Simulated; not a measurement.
The hafnium ion Hf+, configuration [Xe] 4f14 5d1 6s2 (the NIST ground configuration). Calculated with a radial shooting solver on a logarithmic mesh with Libxc functionals: Dirac Kohn-Sham, AM05, spin-unpolarised, spherical densities, point nucleus; open shells fill j = l - 1/2 first.

Unscreened Slater integrals over Kohn-Sham orbitals (hartree). Large and small components are both included. Empty in this configuration: 5d5/2.

| integral | value |
|---|---|
| F0(5d3/2,5d3/2) | 0.42785 |
| F2(5d3/2,5d3/2) | 0.21565 |
| F0(5d3/2,6s1/2) | 0.33085 |
| G2(5d3/2,6s1/2) | 0.10228 |
| F0(5d3/2,4f7/2) | 0.56188 |
| F2(5d3/2,4f7/2) | 0.12564 |
| G3(5d3/2,4f7/2) | 0.045361 |
| G5(5d3/2,4f7/2) | 0.034385 |
| F0(5d3/2,4f5/2) | 0.56283 |
| F2(5d3/2,4f5/2) | 0.12345 |
| G1(5d3/2,4f5/2) | 0.053894 |
| G3(5d3/2,4f5/2) | 0.043645 |
| F0(5d3/2,5d5/2) | 0.42053 |
| F2(5d3/2,5d5/2) | 0.21168 |
| G2(5d3/2,5d5/2) | 0.21151 |
| G4(5d3/2,5d5/2) | 0.13708 |
| F0(6s1/2,6s1/2) | 0.28955 |
| F0(6s1/2,4f7/2) | 0.37838 |
| G3(6s1/2,4f7/2) | 0.012463 |
| F0(6s1/2,4f5/2) | 0.37875 |
| G3(6s1/2,4f5/2) | 0.012143 |
| F0(6s1/2,5d5/2) | 0.32794 |
| G2(6s1/2,5d5/2) | 0.10746 |
| F0(4f7/2,4f7/2) | 1.3673 |
| F2(4f7/2,4f7/2) | 0.64679 |
| F4(4f7/2,4f7/2) | 0.40521 |
| F6(4f7/2,4f7/2) | 0.29135 |
| F0(4f7/2,4f5/2) | 1.3792 |
| F2(4f7/2,4f5/2) | 0.65289 |
| F4(4f7/2,4f5/2) | 0.40914 |
| G2(4f7/2,4f5/2) | 0.65069 |
| G4(4f7/2,4f5/2) | 0.40782 |
| G6(4f7/2,4f5/2) | 0.29328 |
| F0(4f7/2,5d5/2) | 0.54491 |
| F2(4f7/2,5d5/2) | 0.11761 |
| F4(4f7/2,5d5/2) | 0.054738 |
| G1(4f7/2,5d5/2) | 0.051256 |
| G3(4f7/2,5d5/2) | 0.041424 |
| G5(4f7/2,5d5/2) | 0.031482 |
| F0(4f5/2,4f5/2) | 1.3913 |
| F2(4f5/2,4f5/2) | 0.65925 |
| F4(4f5/2,4f5/2) | 0.41325 |
| F0(4f5/2,5d5/2) | 0.54578 |
| F2(4f5/2,5d5/2) | 0.11551 |
| F4(4f5/2,5d5/2) | 0.053308 |
| G1(4f5/2,5d5/2) | 0.048618 |
| G3(4f5/2,5d5/2) | 0.039760 |
| G5(4f5/2,5d5/2) | 0.030320 |
| F0(5d5/2,5d5/2) | 0.41360 |
| F2(5d5/2,5d5/2) | 0.20820 |
| F4(5d5/2,5d5/2) | 0.13487 |

Run time: the run behind this took 0.31 s on one thread of Arm Neoverse N1. The host was shared, so the time is rough.
